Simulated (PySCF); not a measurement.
Heteroatom series: benzo-fused heterole. Isolated molecules, 0 K electronic values unless said otherwise. Strings in code marks are SMILES.

Method: PBE0-D3(BJ)/def2-TZVP // PBE0-D3(BJ)/def2-SVP in PySCF 2.14.0. Excitations are Tamm–Dancoff values on a coarser integration grid. The basis has no diffuse functions, so Rydberg states are missing or too high.

```json
[
 {"species": "E = C (`c1cccc2C=CCc12`)", "LUMO (eV)": "-0.71", "S1 excitation (TDA) (eV)": "[?]", "S1 oscillator strength": "[?]"},
 {"species": "E = [SiH2] (`C1=Cc2ccccc2[SiH2]1`)", "LUMO (eV)": "-1.45", "S1 excitation (TDA) (eV)": "4.46", "S1 oscillator strength": "0.093"},
 {"species": "E = [SnH2] (`[CH]1=Cc2[c]([SnH2]1)cccc2`)", "LUMO (eV)": "-1.31", "S1 excitation (TDA) (eV)": "[?]", "S1 oscillator strength": "0.112"},
 {"species": "E = B(C) (`c12C=CB(C)c1cccc2`)", "LUMO (eV)": "-2.34", "S1 excitation (TDA) (eV)": "2.99", "S1 oscillator strength": "0.010"}
]
```

Q: Complete the blanks.

A: 
- E = C (`c1cccc2C=CCc12`), S1 excitation (TDA) (eV): 4.88
- E = C (`c1cccc2C=CCc12`), S1 oscillator strength: 0.004
- E = [SnH2] (`[CH]1=Cc2[c]([SnH2]1)cccc2`), S1 excitation (TDA) (eV): 4.59
